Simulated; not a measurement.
Reactions of CH₇BOSi, SMILES `COB[SiH3]`.

Computed with an electronic-structure code on PBE0-D4/def2-TZVP structures; ΔE is electronic, products minus reactants. CBS: MP2 limit from def2 TZ/QZ plus the TZ coupled-cluster correction, frozen cores. This one scheme is used for every species. Functionals use def2-TZVPP. B3LYP here is the variant with VWN-RPA as its local correlation; programs differ in this. Elements past krypton have def2 core potentials. For Br, Se, Sn outer-core shells are correlated without core-valence functions, which leaves a few kJ/mol of doubt a bond. Scalar relativity is left out up to krypton. One conformer a species, not always the lowest.

```tsv
reaction	PBE-D4 (kJ/mol)	HF/CBS(def2) (kJ/mol)	B3LYP-D4 (kJ/mol)	PBE0-D4 (kJ/mol)
`COB[SiH3]` + `CN[SiH3]` → `CN([SiH3])B[SiH3]` + CH₃OH	1	25	6	1
`COB[SiH3]` + `OC(O)=S` → `OC(=S)O[SiH3]` + `BOC`	-95	-131	-114	-102
`COB[SiH3]` + `CCl` → `COBCCl` + SiH₄	-20	-33	-27	-23
`COB[SiH3]` + `NC[SeH]` → `NC[Se][SiH3]` + `BOC`	-82	-90	-88	-87
`COB[SiH3]` + `O[SiH3]` → `[SiH3]BO[SiH3]` + CH₃OH	17	7	13	14
`COB[SiH3]` + `Cl[SiH2][SnH3]` → `[CH3][SnH2][SiH2]Cl` + `OB[SiH3]`	-69	-57	-66	-70
`COB[SiH3]` + `N=C(O)F` → `N=C(F)O[SiH3]` + `BOC`	-62	-105	-84	-69
`COB[SiH3]` + `N[SiH3]` → `[SiH3]BN[SiH3]` + CH₃OH	8	21	11	7
`COB[SiH3]` + `O[SiH](Br)O[SiH3]` → `CO[SiH](Br)O[SiH3]` + `OB[SiH3]`	9	5	7	8
`COB[SiH3]` + `CBB(C)[SiH3]` → `CBBOC` + `CB([SiH3])[SiH3]`	27	17	24	24
```

(1) Give the CCSD(T)/CBS values in the same order. (An estimate is asked.)

Largest T1 diagnostic: 0.016, for `OC(O)=S`.

Answers

(1) The program gave: 1, -116, -27, -91, 14, -78, -86, 10, 8, 21 kJ/mol.

Wall-clock times of runs on species here (5 to 15 atoms): PBE-D4/def2-TZVPP single point (26 runs), 0.6 to 8 s each on 2 to 4 threads, plus one NVIDIA H100 GPU for 2 of the runs; CCSD(T)/def2-TZVPP single point (26 runs), 1 s to 17 min each on 2 to 4 threads, plus one NVIDIA H100 GPU for 2 of the runs. They ran on various AMD EPYC, Arm Neoverse and Intel Xeon processors (where recorded). Some hosts and some GPUs were shared, so the times are rough. The program was a development build.
